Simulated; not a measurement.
All-electron atom: neutral roentgenium in [Rn] 5f14 6d9 7s2 (a chosen configuration; the ground configuration is not known).

Method: Dirac Kohn-Sham, PBEsol, spin-unpolarised, spherical densities, finite nucleus; open shells are shared between the two j in proportion to 2j + 1; Fermi nuclear charge, rms radius 6.05 fm (estimated from 0.836 A^(1/3) + 0.57 fm); computed with a radial shooting solver on a logarithmic mesh with Libxc functionals.

Energy parts (eV):
total: -1256812.64
kinetic: 1775028.22
electron-nucleus: -3463465.30
Hartree: 450121.14
exchange-correlation: -18496.71

Orbitals (lengths in bohr, moments of r in powers of bohr):
orbital  occ.  eigenvalue (eV)      <r>   <1/r>  small-component weight
1s1/2       2        -186656.7  0.01000   181.6                2.01e-01
2s1/2       2        -37745.40  0.04100   48.49                4.95e-02
2p1/2       2        -36787.96  0.03187   49.14                5.02e-02
2p3/2       4        -26494.53  0.04508   28.44                3.81e-02
3s1/2       2        -10078.14   0.1085   17.02                1.74e-02
3p1/2       2        -9603.551   0.1004   17.09                1.75e-02
3p3/2       4        -7121.275   0.1239   11.57                1.39e-02
3d3/2       4        -6368.780   0.1056   11.48                1.38e-02
3d5/2       6        -5939.386   0.1121   10.64                1.30e-02
4s1/2       2        -2855.862   0.2330   7.245                6.76e-03
4p1/2       2        -2623.077   0.2285   7.176                6.69e-03
4p3/2       4        -1918.873   0.2716   5.301                5.30e-03
4d3/2       4        -1554.269   0.2631   5.134                5.07e-03
4d5/2       6        -1439.355   0.2746   4.836                4.78e-03
4f5/2       6        -960.3990   0.2540   4.621                4.43e-03
4f7/2       8        -926.7316   0.2594   4.510                4.31e-03
5s1/2       2        -728.5368   0.4621   3.343                2.54e-03
5p1/2       2        -624.8479   0.4698   3.243                2.44e-03
5p3/2       4        -424.7337   0.5553   2.514                1.87e-03
5d3/2       4        -273.1669   0.5888   2.310                1.63e-03
5d5/2       6        -244.6847   0.6148   2.186                1.52e-03
6s1/2       2        -126.4669   0.9536   1.471                7.37e-04
6p1/2       2         -89.7911    1.021   1.358                6.42e-04
5f5/2       6         -67.1297   0.7231   1.802                1.08e-03
5f7/2       8         -61.2997   0.7409   1.754                1.04e-03
6p3/2       4         -49.5994    1.262   1.041                4.25e-04
6d3/2     3.6          -9.2441    1.730  0.7550                2.26e-04
7s1/2       2          -8.9685    2.528  0.5076                9.97e-05
6d5/2     5.4          -6.3985    1.896  0.6885                1.89e-04

The highest occupied level is 6d5/2 at -6.399 eV. The electron density at the nucleus is 3.194e+07 e/bohr^3.

The calculation behind this took 0.2 s on one thread (processor not recorded).
